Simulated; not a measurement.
Species: Db III. Configuration: [Rn] 5f14 6d2 7p1 (not the ground configuration). Calculated with a radial shooting solver on a logarithmic mesh with Libxc functionals: scalar-relativistic Kohn-Sham, B86b exchange with PBE correlation, spin-polarised, spherical densities, point nucleus; open shells are filled with parallel spins first (spin-orbit coupling, left out, can overturn this in heavy ions).

Local quantities along the radius. ELF = 1/(1 + alpha^2) is the electron localisation function; alpha = (tau - tau_W)/tau_unif compares the Pauli kinetic energy density with that of the uniform gas (summed over spins); 4 pi r^2 rho is in e/bohr. tau is taken from the large components.

r (bohr)     ELF    alpha  4 pi r^2 rho
0.0009066  1.000  0.01706         42.66
0.001249   1.000  0.02174         59.65
0.001719   0.999  0.02912         81.07
0.002368   0.998  0.04168         106.0
0.003261   0.996  0.06508         131.4
0.004491   0.987   0.1136         151.8
0.006184   0.951   0.2259         160.2
0.008516   0.798   0.5029         153.4
0.01173    0.468    1.066         139.4
0.01615    0.336    1.404         140.2
0.02224    0.537   0.9283         172.5
0.03063    0.743   0.5886         211.1
0.04218    0.655   0.7251         204.0
0.05809    0.360    1.332         171.2
0.07936    0.519   0.9623         192.6
0.1093     0.692   0.6671         207.3
0.1505     0.371    1.303         149.0
0.2073     0.540   0.9236         154.1
0.2854     0.685   0.6776         139.9
0.3931     0.301    1.524         69.23
0.5413     0.588   0.8375         61.80
0.7454     0.568   0.8713         46.80
1.027      0.466    1.070         25.39
1.414      0.525   0.9505         12.40
1.947      0.317    1.470         4.135
2.681      0.153    2.354         1.246
3.692      0.251    1.726        0.5212
5.085      0.182    2.121        0.1373
7.002      0.021    6.885       0.01222
9.643      0.000    73.92     0.0002217

On this mesh the ELF has minima near r = 0.016, 0.058, 0.18, 0.39, 1.0, 2.7 bohr, which separate the shells, and maxima near 0.031 (0.74), 0.11 (0.69), 0.24 (0.69), 0.64 (0.64), 1.4 (0.53), 4.3 (0.25).

Time and hardware: the run behind this needed 0.54 s (wall time) on one thread of Arm Neoverse N1. The host was shared with other jobs.
